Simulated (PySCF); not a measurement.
The aim was a calculation of CH3BrOZn (SMILES C[O][Zn][Br]), singlet, geometry from GFN2-xTB (such geometries of metal compounds can be far from the true shape) with PySCF with CASSCF(4,3)/STO-3G.

The PySCF input:
```python
from pyscf import gto, scf, mcscf
import numpy

mol = gto.M(
    atom='''
Zn   -0.19957221    0.03805809   -0.64998505
Br   -0.50967234    0.56280862    1.49439479
O     1.10769182   -0.92706294   -1.24179631
C     1.61039854   -1.44123338   -2.43837332
H     1.88927849   -0.64981748   -3.14088319
H     2.51023111   -2.00653113   -2.17487335
H     0.90226299   -2.11979218   -2.92389907
''',
    basis='sto-3g',
    verbose=3,
)

mf = scf.RHF(mol)
mf.kernel()
mc = mcscf.CASSCF(mf, 3, 4)
mc.fix_spin_(ss=0.0)
mc.max_cycle_macro = 1
mc.kernel()
occ = numpy.linalg.eigvalsh(mc.fcisolver.make_rdm1(mc.ci, mc.ncas, mc.nelecas))[::-1]
ss = mc.fcisolver.spin_square(mc.ci, mc.ncas, mc.nelecas)[0]
print('natural occupations', occ.round(4), ' <S^2>', round(ss, 4))
```

What the program printed (banner, timings and long lists left out):

```
converged SCF energy = -4415.03617837855
CASSCF energy = -4415.04379261323
CASCI E = -4415.04379261323  E(CI) = -2.91717711461570  S^2 = 0.0000000
natural occupations [1.9948 1.9716 0.0336]  <S^2> 0.0
```

### Question
Diagnose this run.

### Answer
max_cycle_macro is too small. The run stops unconverged after one macro iteration, though the printed lines don't say so (the word "converged" refers to the RHF step; check `mc.converged`). Mend: leave the default.
```diff
 mc.fix_spin_(ss=0.0)
-mc.max_cycle_macro = 1
 mc.kernel()
```
The mended run converges to -4415.10208 Eh, with natural occupations 1.9997, 1.4744 and 0.5259: in this minimal basis and small active space, a singlet far from closed-shell.
